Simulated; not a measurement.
Ionisation ladder of rubidium, from Rb to Rb11+. Each ion is in the ground configuration listed by NIST, and IE = E(next ion) - E(this ion). Calculated with a radial shooting solver on a logarithmic mesh with Libxc functionals: scalar-relativistic Kohn-Sham, PBE, spin-polarised, spherical densities, finite nucleus; open shells are filled with parallel spins first (spin-orbit coupling, left out, can overturn this in heavy ions); Fermi nuclear charge, rms radius 4.2036 fm.

| species | configuration | IE, Delta-SCF (eV) | -e(HOMO) (eV) | HOMO | IE, NIST (eV) | kind | error (eV) |
|---|---|---|---|---|---|---|---|
| Rb | [Kr] 5s1 | 4.290 | 2.436 | 5s up | 4.177 | exp. | +0.113 |
| Rb+ | [Kr] | 27.360 | 21.651 | 4p | 27.290 | exp. | +0.071 |
| Rb2+ | [Ar] 3d10 4s2 4p5 | 39.278 | 33.214 | 4p down | 39.247 | semi-emp. | +0.031 |
| Rb3+ | [Ar] 3d10 4s2 4p4 | 51.733 | 45.446 | 4p down | 52.2 | semi-emp. | -0.467 |
| Rb4+ | [Ar] 3d10 4s2 4p3 | 69.146 | 62.100 | 4p up | 68.4 | theory | +0.706 |
| Rb5+ | [Ar] 3d10 4s2 4p2 | 83.541 | 76.296 | 4p up | 83 | theory | +0.641 |
| Rb6+ | [Ar] 3d10 4s2 4p1 | 98.191 | 90.859 | 4p up | 98.67 | semi-emp. | -0.479 |
| Rb7+ | [Ar] 3d10 4s2 | 133.60 | 125.52 | 4s | 132.8 | semi-emp. | +0.8 |
| Rb8+ | [Ar] 3d10 4s1 | 152.27 | 143.92 | 4s up | 150.63 | exp. | +1.6 |
| Rb9+ | [Ar] 3d10 | 277.01 | 257.80 | 3d | 277.1 | exp. | -0.1 |
| Rb10+ | [Ar] 3d9 | 316.62 | 296.60 | 3d down | 313 | theory | +3.5 |
| Rb11+ | [Ar] 3d8 | 357.80 | 337.02 | 3d down | 356 | theory | +1.8 |

Reference values: NIST Atomic Spectra Database (exp. = measured, semi-emp. = semi-empirical, theory = theoretical value adopted there). Errors are taken from the NIST values before rounding. The ionisation energy per charge of the ion left behind rises most, in proportion, at Rb+ ([Kr]), from 4.290 to 13.680 eV. Against the entries that are not theoretical the mean signed error is +0.4 % and the largest +2.7 %. Open shells are spherical and high-spin; term and fine-structure splittings are not resolved.

Timing: 13 timed runs behind this took 0.12 to 2.8 s of wall time each (median 0.15 s), on one thread (processor not recorded).
